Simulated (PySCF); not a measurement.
## Solvent effects on NMR parameters

Atom-mapped SMILES (the numbers label the heavy atoms): `[CH3:1][C@@H:2]1[CH2:3][CH2:4][CH2:5][CH2:6][C@@H:7]1[O:8][CH:9]=[O:10]` (H(Xn): hydrogen on atom n). Ha(C3), Ha(C4), Ha(C5), Ha(C6) are cis to C1 on the ring; Hb(C3), Hb(C4), Hb(C5), Hb(C6) are trans to C1 on the ring.

GIAO PBE0/pcSseg-1 in PySCF 2.14.0 with density-fitted response routines on one PBE0-D3(BJ)/def2-SVP conformer, non-relativistic, equivalent nuclei averaged. Solvents enter as an IEF-PCM continuum (benzene with ε = 2.3, acetone with ε = 20.5) around the gas-phase geometry. Shifts are referred to TMS computed in the same medium.

In benzene, δ in ppm: C9 166.4, C7 73.2, C2 36.9, C6 32.4, C3 31.3, C4 28.5, C5 22.4, C1 20.5, H(C9) 7.98, H(C7) 4.73, Ha(C6) 2.02, Ha(C4) 1.67, Ha(C5) 1.44, Ha(C3) 1.38. Dipole moment 2.42 D.

Q: How does each δ change in the more polar medium?

A: 
| atoms | environment | Δδ, acetone |
| --- | --- | --- |
| C9 | ester carbonyl carbon | +2.4 |
| C7 | sp3 CH bonded to O | +0.8 |
| C2 | sp3 CH in a ring | +0.2 |
| C6 | sp3 CH2 in a ring | +0.4 |
| C3 | sp3 CH2 in a ring | +0.5 |
| C4 | sp3 CH2 in a ring | +0.2 |
| C5 | sp3 CH2 in a ring | +0.4 |
| C1 | methyl carbon | +0.2 |
| H(C9) | hydrogen on an ester carbonyl carbon | +0.08 |
| H(C7) | hydrogen on an sp3 CH bonded to O | -0.01 |
| Ha(C6) | hydrogen on an sp3 CH2 in a ring | -0.09 |
| Ha(C4) | hydrogen on an sp3 CH2 in a ring | -0.01 |
| Ha(C5) | hydrogen on an sp3 CH2 in a ring | -0.04 |
| Ha(C3) | hydrogen on an sp3 CH2 in a ring | -0.07 |

Changes are relative to benzene. The dipole moment becomes 2.69 D in acetone.

Q: Which nuclei move most (in ppm), and what does the model miss?

A: C9 (ester carbonyl carbon, +2.4 ppm) in acetone. A continuum only polarises the solute; specific hydrogen bonds, the anisotropy of aromatic solvents and changes of geometry or conformer are outside it.

Timing: of two timed runs behind this (PBE0/pcSseg-1 NMR shielding; inputs of 24 atoms), the shorter took 88 s of wall time and the longer 97 s, on one thread (processor not recorded).
